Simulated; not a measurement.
Cost against result

Saddle point of CH$_{7}$BO$_{2}$S, singlet (CH₅BO₂ ([CH3][B]([OH])[OH]) + H₂S → BH₃SO₂ ([OH][B]([OH])[SH]) + CH₄; bonds formed: B1–S6, C2–H5; bonds broken: B1–C2, H5–S6), PBE0-D4/def2-TZVP structure:

B1  (-0.367, -0.169, -0.266)
C2  (0.270, 0.054, 1.364)
O3  (-0.013, -1.459, -0.634)
O4  (-1.656, 0.356, -0.291)
H5  (0.671, 0.687, 0.211)
S6  (0.851, 1.257, -1.383)
H7  (1.203, -0.461, 1.587)
H8  (0.209, 1.022, 1.863)
H9  (-0.563, -0.551, 1.731)
H10  (-0.513, -1.765, -1.394)
H11  (-1.922, 0.660, -1.160)
H12  (1.829, 0.370, -1.628)
(Å)

Barriers are electronic and count from the start structure reached by relaxing down the imaginary mode.

Program: an electronic-structure code. Basis: as named in each row. Cores are frozen in the correlated methods. B3LYP uses VWN-RPA correlation. Extrapolation: Hartree–Fock as exp(−7.88 √X), correlation as X^−2.97.

Times are rough, for one single point on 8 threads of a shared host (Arm Neoverse V1).

The estimate by CCSD(T) at an estimated basis limit (MP2 extrapolated from triple and quadruple zeta, plus CCSD(T) − MP2 in triple zeta) is 201.0 kJ/mol.

```json
{"method": "HF", "basis": "STO-3G", "time (s)": "under 1", "barrier (kJ/mol)": "400.9", "method less estimate": "199.9"}
{"method": "PBE-D4", "basis": "STO-3G", "time (s)": "under 1", "barrier (kJ/mol)": "255.3", "method less estimate": "54.3"}
{"method": "SPW92", "basis": "def2-SVP", "time (s)": "under 1", "barrier (kJ/mol)": "115.9", "method less estimate": "-85.1"}
{"method": "B3LYP-D4", "basis": "6-31G", "time (s)": "under 1", "barrier (kJ/mol)": "190.3", "method less estimate": "-10.8"}
{"method": "PBE-D4", "basis": "def2-SVP", "time (s)": "under 1", "barrier (kJ/mol)": "150.0", "method less estimate": "-51.0"}
{"method": "PBE0-D4", "basis": "def2-SVP", "time (s)": "under 1", "barrier (kJ/mol)": "167.3", "method less estimate": "-33.7"}
{"method": "SPW92", "basis": "def2-TZVPP", "time (s)": "under 1", "barrier (kJ/mol)": "129.6", "method less estimate": "-71.5"}
{"method": "PBE-D4", "basis": "def2-TZVPP", "time (s)": "2", "barrier (kJ/mol)": "160.7", "method less estimate": "-40.3"}
{"method": "BLYP-D4", "basis": "def2-TZVPP", "time (s)": "2", "barrier (kJ/mol)": "188.9", "method less estimate": "-12.1"}
{"method": "B3LYP-D4", "basis": "def2-TZVPP", "time (s)": "2", "barrier (kJ/mol)": "200.3", "method less estimate": "-0.7"}
{"method": "BHLYP-D4", "basis": "def2-TZVPP", "time (s)": "2", "barrier (kJ/mol)": "221.3", "method less estimate": "20.2"}
{"method": "PBE0-D4", "basis": "def2-TZVPP", "time (s)": "2", "barrier (kJ/mol)": "176.4", "method less estimate": "-24.6"}
{"method": "CAM-B3LYP-D4", "basis": "def2-TZVPP", "time (s)": "2", "barrier (kJ/mol)": "208.9", "method less estimate": "7.9"}
{"method": "wB97M-V", "basis": "def2-SVP", "time (s)": "2", "barrier (kJ/mol)": "186.2", "method less estimate": "-14.8"}
{"method": "r2SCAN-D4", "basis": "def2-TZVPP", "time (s)": "3", "barrier (kJ/mol)": "170.9", "method less estimate": "-30.2"}
{"method": "r2SCAN0-D4", "basis": "def2-TZVPP", "time (s)": "4", "barrier (kJ/mol)": "182.5", "method less estimate": "-18.5"}
{"method": "CCSD(T)", "basis": "def2-SVP", "time (s)": "4", "barrier (kJ/mol)": "211.6", "method less estimate": "10.6"}
{"method": "PBE-QIDH", "basis": "def2-TZVPP", "time (s)": "4", "barrier (kJ/mol)": "189.1", "method less estimate": "-11.9"}
{"method": "B2PLYP", "basis": "def2-TZVPP", "time (s)": "4", "barrier (kJ/mol)": "206.6", "method less estimate": "5.6"}
{"method": "RPA on PBE", "basis": "def2-TZVPP", "time (s)": "4", "barrier (kJ/mol)": "206.3", "method less estimate": "5.2"}
{"method": "wB97X-V", "basis": "def2-TZVPP", "time (s)": "5", "barrier (kJ/mol)": "201.4", "method less estimate": "0.3"}
{"method": "B97M-V", "basis": "def2-TZVPP", "time (s)": "6", "barrier (kJ/mol)": "192.3", "method less estimate": "-8.7"}
{"method": "wB97M-V", "basis": "def2-TZVPP", "time (s)": "6", "barrier (kJ/mol)": "197.7", "method less estimate": "-3.3"}
{"method": "MP2", "basis": "def2-QZVPP", "time (s)": "16", "barrier (kJ/mol)": "187.8", "method less estimate": "-13.3"}
{"method": "CCSD(T)", "basis": "def2-TZVPP", "time (s)": "130", "barrier (kJ/mol)": "203.7", "method less estimate": "2.7"}
```

All methods are single points on the PBE0-D4 structures.

No T1 diagnostic of these runs exceeds 0.012.

Labels in which every atom is bracketed show which atoms are joined, not bond orders.
